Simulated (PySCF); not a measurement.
Species: C₇H₁₀F₂O.
SMILES with atom numbers: `[CH3:1][C@@H:2]1[CH2:3][C@:4]12[C@@H:5]([F:6])[CH2:7][O:8][C@@H:9]2[F:10]`

Probes without a nucleus sit at each ring's centroid and 1 Å off its mean plane on both sides; NICS is minus the shielding there, NICSzz its component along the normal. Level: GIAO PBE0/pcSseg-1 (PySCF, non-relativistic, gas phase) on the GFN2-xTB geometry, one conformer.

Rings: 1. C2–C3–C4; 2. C4–C5–C7–O8–C9.

| set | NICS(0) | NICS(1), two faces | NICS(1)zz, two faces |
| --- | --- | --- | --- |
| P | -42.6 | -7.8 / -8.2 | -20.9 / -19.7 |
| Q | -4.5 | -2.1 / -2.6 | -2.2 / -3.1 |

Task: Which set (ppm) belongs to which ring?

Result: P = 1, Q = 2.
- 1 (3-membered carbocycle; formal bonds all single): mean NICS(1)zz -20.3 ppm, shielded. C2, C3, C4 have four or more neighbours, and the NICS criterion for π rings isn't applied.
- 2 (5-membered ring with O; formal bonds all single): mean NICS(1)zz -2.7 ppm, near zero. C4, C5, C7, C9 have four or more neighbours; no verdict on aromaticity is drawn.

Task: How do the rings differ in shape?

Result: 
```csv
ring,bond lengths (Å),rms pucker (Å),HOMA,nearest outside atom to a NICS(1) probe (Å)
1,"1.496, 1.504, 1.506",0.00,–,hydrogen 1.42
2,"1.519, 1.535, 1.422, 1.369, 1.518",0.12,–,hydrogen 1.59
```

On an Intel Xeon at 2.50 GHz with one thread (shared host), this took 3.5 min wall, 2.4 min CPU (with the writing of density and orbital grids) and 0.98 GiB of memory at its peak. This is the whole shielding run at PBE0/pcSseg-1, SCF included.
